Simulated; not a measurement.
```yaml
crystal:
  periodic: [false, false, false]
  atoms:
    - {symbol: Cu, position_ang: [1.041199, -1.691961, 0.767333]}
    - {symbol: Cu, position_ang: [1.402839, 0.653358, -0.253656]}
    - {symbol: Te, position_ang: [-0.475821, 1.799291, 2.268822]}
    - {symbol: Te, position_ang: [-1.434102, -2.145141, 0.026522]}
    - {symbol: Te, position_ang: [0.759864, 2.993503, -1.117622]}
    - {symbol: Te, position_ang: [-2.516154, 0.900751, 0.819672]}
    - {symbol: Te, position_ang: [0.876803, -3.569416, -0.974986]}
    - {symbol: Te, position_ang: [-1.507861, 1.800365, -1.825264]}
    - {symbol: Te, position_ang: [1.797035, 0.147122, 2.234275]}
    - {symbol: Te, position_ang: [0.056187, -0.887872, -1.945085]}
basis:
  gaussian: {orbitals: def2-TZVP, initial_orbitals: start.molden}
hamiltonian: {xc: pbe0, dispersion: d4}
scf: {omitted_lower_state_checks: [starts]}
output: {orbitals: {seedname: orbitals}}
```

The file start.molden holds the orbitals of an earlier run on this structure, at another level or in another basis.

```sh
$ dft run in.yaml --threads 4 --pin off --events-out ev --progress --plain --max-ram 6963MiB
```

Does this run fit into the memory that it is given?

No. It has 490 basis functions, and the program plans for 10 GiB where 7 GiB are given.

Time and hardware: the PBE0-D4/def2-TZVP single point behind this (10 atoms in its input) lasted 22 s of wall time on 4 threads of Arm Neoverse V1. The host was shared, and the program was a development build.
